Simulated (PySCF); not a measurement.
C$_{6}$H$_{11}$, charge +1, singlet, at a GFN2-xTB geometry (a state made from the parent by changing its charge); B3LYP/STO-3G (PySCF).

Here is a job for PySCF.
```python
from pyscf import gto, scf, dft

mol = gto.Mole()
mol.atom = '''
    C     0.17109133   -1.34179267    0.45207404
    C     1.35365749   -0.56831430    0.22308935
    C     1.16085188    0.80755841   -0.40211485
    C    -0.18533439    1.40105423   -0.00005064
    C    -1.31921461    0.47948875   -0.43724979
    C    -1.16504282   -0.90149454    0.18740709
    H     0.29555562   -2.32925430    0.88686916
    H     1.86750313   -0.50014755    1.19979540
    H     2.08202419   -1.17845551   -0.33560283
    H     1.97333324    1.46693591   -0.09877929
    H     1.20639929    0.72366863   -1.48945291
    H    -0.30824180    2.37948195   -0.46038736
    H    -0.21840124    1.53506162    1.08275270
    H    -2.28329493    0.90385803   -0.15908266
    H    -1.31109673    0.39064769   -1.52511811
    H    -1.69390528   -1.67794531   -0.38909618
    H    -1.70592877   -0.97285044    1.14917083
'''
mol.basis = 'sto-3g'
mol.charge = 1
mol.verbose = 4
mol.build()

mf = dft.RKS(mol)
mf.xc = 'b3lyp'
mf.kernel()
```

What the program printed (banner, timings and long lists left out):

```
PySCF version 2.14.0

[INPUT] verbose = 4
[INPUT] num. atoms = 17
[INPUT] num. electrons = 46
[INPUT] charge = 1
[INPUT] spin (= nelec alpha-beta = 2S) = 0
[INPUT] symmetry False subgroup None
[INPUT] Mole.unit = angstrom
[INPUT] Symbol           X                Y                Z      unit          X                Y                Z       unit  Magmom
[INPUT]  1 C      0.171091330000  -1.341792670000   0.452074040000 AA    0.323315755988  -2.535620662249   0.854296123626 Bohr   0.0
[INPUT]  2 C      1.353657490000  -0.568314300000   0.223089350000 AA    2.558041922566  -1.073958379674   0.421577772807 Bohr   0.0
[INPUT]  3 C      1.160851880000   0.807558410000  -0.402114850000 AA    2.193692124386   1.526064224489  -0.759886937121 Bohr   0.0
[INPUT]  4 C     -0.185334390000   1.401054230000  -0.000050640000 AA   -0.350231238563   2.647608780363  -0.000095695731 Bohr   0.0
[INPUT]  5 C     -1.319214610000   0.479488750000  -0.437249790000 AA   -2.492954312425   0.906102417310  -0.826282351124 Bohr   0.0
[INPUT]  6 C     -1.165042820000  -0.901494540000   0.187407090000 AA   -2.201611853191  -1.703577783391   0.354148073902 Bohr   0.0
[INPUT]  7 H      0.295555620000  -2.329254300000   0.886869160000 AA    0.558519176376  -4.401652701466   1.675939820723 Bohr   0.0
[INPUT]  8 H      1.867503130000  -0.500147550000   1.199795400000 AA    3.529069452468  -0.945141891372   2.267284711513 Bohr   0.0
[INPUT]  9 H      2.082024190000  -1.178455510000  -0.335602830000 AA    3.934455503819  -2.226958163885  -0.634197435329 Bohr   0.0
[INPUT] 10 H      1.973333240000   1.466935910000  -0.098779290000 AA    3.729059376101   2.772107112190  -0.186665804879 Bohr   0.0
[INPUT] 11 H      1.206399290000   0.723668630000  -1.489452910000 AA    2.279764254970   1.367535515639  -2.814658075336 Bohr   0.0
[INPUT] 12 H     -0.308241800000   2.379481950000  -0.460387360000 AA   -0.582492582143   4.496569203846  -0.870006021612 Bohr   0.0
[INPUT] 13 H     -0.218401240000   1.535061620000   1.082752700000 AA   -0.412718528865   2.900846046131   2.046106063633 Bohr   0.0
[INPUT] 14 H     -2.283294930000   0.903858030000  -0.159082660000 AA   -4.314802079308   1.708044132189  -0.300622658567 Bohr   0.0
[INPUT] 15 H     -1.311096730000   0.390647690000  -1.525118110000 AA   -2.477613742513   0.738217145294  -2.882055535514 Bohr   0.0
[INPUT] 16 H     -1.693905280000  -1.677945310000  -0.389096180000 AA   -3.201017060155  -3.170857087898  -0.735285216314 Bohr   0.0
[INPUT] 17 H     -1.705928770000  -0.972850440000   1.149170830000 AA   -3.223738163316  -1.838420891763   2.171618139039 Bohr   0.0

nuclear repulsion = 247.524419230221
number of shells = 29
number of NR pGTOs = 123
number of NR cGTOs = 41
basis = sto-3g
ecp = {}

******** <class 'pyscf.dft.rks.RKS'> ********
method = RKS
initial guess = minao
damping factor = 0
level_shift factor = 0
DIIS = <class 'pyscf.scf.diis.CDIIS'>
diis_start_cycle = 1
diis_space = 8
diis_damp = 0
SCF conv_tol = 1e-09
SCF conv_tol_grad = None
SCF max_cycles = 50
direct_scf = True
direct_scf_tol = 1e-13
XC library pyscf.dft.libxc version 7.1.2
    S. Lehtola, C. Steigemann, M. J. T. Oliveira, and M. A. L. Marques,  SoftwareX 7, 1–5 (2018)
XC functionals = b3lyp
    P. J. Stephens, F. J. Devlin, C. F. Chabalowski, and M. J. Frisch,  J. Phys. Chem. 98, 11623 (1994)
radial grids:
    Treutler-Ahlrichs [JCP 102, 346 (1995); DOI:10.1063/1.469408] (M4) radial grids

becke partition: Becke, JCP 88, 2547 (1988); DOI:10.1063/1.454033
pruning grids: <function nwchem_prune>
grids dens level: 3
symmetrized grids: False
atomic radii adjust function: <function treutler_atomic_radii_adjust>
small_rho_cutoff = 0
Set gradient conv threshold to 3.16228e-05
Initial guess from minao.
tot grids = 192600
init E= -233.103692861124
  HOMO = -0.323082076197283  LUMO = -0.0981410093038086  gap/eV = 6.12096
cycle= 1 E= -232.142607538041  delta_E= 0.961  |g|= 0.314  |ddm|= 4.98
  HOMO = -0.449776168703125  LUMO = -0.385605885713335  gap/eV = 1.74616
cycle= 2 E= -232.111159033525  delta_E= 0.0314  |g|= 0.427  |ddm|= 1.09
  HOMO = -0.47310894999372  LUMO = -0.305591195963031  gap/eV = 4.55839
cycle= 3 E= -232.17839422689  delta_E= -0.0672  |g|= 0.0384  |ddm|=  0.7
  HOMO = -0.477691263473942  LUMO = -0.30876752066639  gap/eV = 4.59665
cycle= 4 E= -232.178843628843  delta_E= -0.000449  |g|= 0.0127  |ddm|= 0.0548
  HOMO = -0.475261730734662  LUMO = -0.309055133802809  gap/eV = 4.52271
cycle= 5 E= -232.178895297993  delta_E= -5.17e-05  |g|= 0.00156  |ddm|= 0.0182
  HOMO = -0.475098150020761  LUMO = -0.309428834152579  gap/eV = 4.50809
cycle= 6 E= -232.178896338124  delta_E= -1.04e-06  |g|= 0.000285  |ddm|= 0.00307
  HOMO = -0.475111737965783  LUMO = -0.309493528239812  gap/eV = 4.50670
cycle= 7 E= -232.178896377289  delta_E= -3.92e-08  |g|= 8.6e-05  |ddm|= 0.000697
  HOMO = -0.475100862359918  LUMO = -0.309483921172592  gap/eV = 4.50667
cycle= 8 E= -232.178896379939  delta_E= -2.65e-09  |g|= 1.25e-05  |ddm|= 0.000151
  HOMO = -0.475102203169746  LUMO = -0.30948548797777  gap/eV = 4.50666
cycle= 9 E= -232.178896379999  delta_E= -6.04e-11  |g|= 2.08e-06  |ddm|= 2.31e-05
  HOMO = -0.475102084895609  LUMO = -0.309485316277774  gap/eV = 4.50666
Extra cycle  E= -232.17889638  delta_E= -1.42e-12  |g|= 1.71e-06  |ddm|= 6.39e-06
converged SCF energy = -232.17889638
```
